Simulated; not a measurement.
Consider the redistribution: `[OH][AlH][CH2]S` + `O[SiH2]SBF` → `[OH][AlH][S]BF` + `O[SiH2]CS`.

Program: an electronic-structure code. Geometries: PBE0-D4/def2-TZVP. ΔE: electronic, gas phase. CCSD(T)/CBS is the MP2 limit (def2-TZVPP, def2-QZVPP) plus CCSD(T) − MP2 in def2-TZVPP, frozen cores. Functionals use def2-TZVPP. B3LYP here is the variant with VWN-RPA as its local correlation; programs differ in this. Each species was taken in one conformer, which may not be the lowest. Close contacts that the SMILES don't draw, and that count in the energies: F···Al 2.04 Å in `[OH][AlH][S]BF`.

`[OH][AlH][CH2]S`:

Z-matrix (Å, degrees):
```
C
Al 1 1.965
S 1 1.801 2 109.9
H 1 1.095 2 108.9 3 121.6
H 1 1.095 2 108.8 3 -121.6
O 2 1.692 1 120.8 3 0.6
H 2 1.577 1 121.9 3 -179.5
H 3 1.345 1 99.9 2 -179.8
H 6 0.957 2 123.5 1 0.0
```

`O[SiH2]SBF`:

Cartesian coordinates in Å:
```
O 1.533 -1.120 0.324
Si -0.042 -1.155 -0.125
S -0.630 0.594 -1.228
B -0.624 1.761 0.146
F -0.895 3.028 -0.109
H 2.197 -1.014 -0.359
H -0.809 -1.256 1.132
H -0.336 -2.274 -1.054
H -0.394 1.436 1.273
```

`[OH][AlH][S]BF`:

```xyz
8

O     1.001   -1.746   -0.673
Al    0.649   -0.578    0.495
S     0.730    1.613   -0.130
B    -0.988    1.290   -0.079
F    -1.301   -0.043    0.258
H     1.072   -1.579   -1.611
H     0.762   -0.949    2.013
H    -1.924    1.992   -0.274
```

`O[SiH2]CS`:

```xyz
10

O    -0.985   -1.656   -0.283
Si   -0.405   -0.538    0.772
C     0.982    0.431   -0.039
S     0.365    1.140   -1.596
H    -1.109   -1.326   -1.178
H     0.057   -1.287    1.967
H    -1.447    0.452    1.169
H     1.785   -0.249   -0.335
H     1.419    1.206    0.592
H    -0.663    1.828   -1.069
```

Task: Is it downhill or uphill in electronic energy at CCSD(T)/CBS, and by how much? (Estimate.)

Result: the program gave: Downhill: ΔE = -16.8 kcal/mol.

Task: What do these levels give: r2SCAN-D4, PBE0-D4, ωB97X-V, ωB97M-V, r2SCAN, PBE0, B3LYP, MP2/def2-TZVPP, SCS-MP2/def2-TZVPP, MP2/def2-QZVPP, HF/CBS(def2), MP2/CBS(def2)? (Best estimate.)

Result: the program gave: r2SCAN-D4 -16.3, PBE0-D4 -15.1, ωB97X-V -15.5, ωB97M-V -16.1, r2SCAN -16.2, PBE0 -14.8, B3LYP -13.5, MP2/def2-TZVPP -16.9, SCS-MP2/def2-TZVPP -16.1, MP2/def2-QZVPP -17.0, HF/CBS(def2) -13.0, MP2/CBS(def2) -17.0 kcal/mol.

Largest T1 diagnostic among the species: 0.014.

In def2-TZVPP, CCSD(T) changes the Hartree–Fock value by −3.8 kcal/mol (the triples alone add −0.6 kcal/mol) and MP2 changes it by −4.0 kcal/mol.

Wall-clock times of runs on species here (8 to 10 atoms): PBE0-D4/def2-TZVPP single point (4 runs), 1.6 to 4.5 s each on 2 to 4 threads; wB97X-V/def2-TZVPP single point (4 runs), 3.8 to 12 s each on 2 to 4 threads; B97M-V/def2-TZVPP single point (3 runs), 9.5 to 16 s each on 2 threads; MP2/def2-QZVPP single point (4 runs), 11 to 28 s each on 2 to 4 threads; PBE0-D4/def2-TZVP relaxation (4 runs), 18 s to 1.7 min each on 2 to 4 threads; PBE0-D4/def2-TZVP vibrational analysis (3 runs), 2.3 to 2.9 min each on 2 threads. They ran on various AMD EPYC, Arm Neoverse and Intel Xeon processors. The hosts were shared, so the times are rough. The program was a development build.
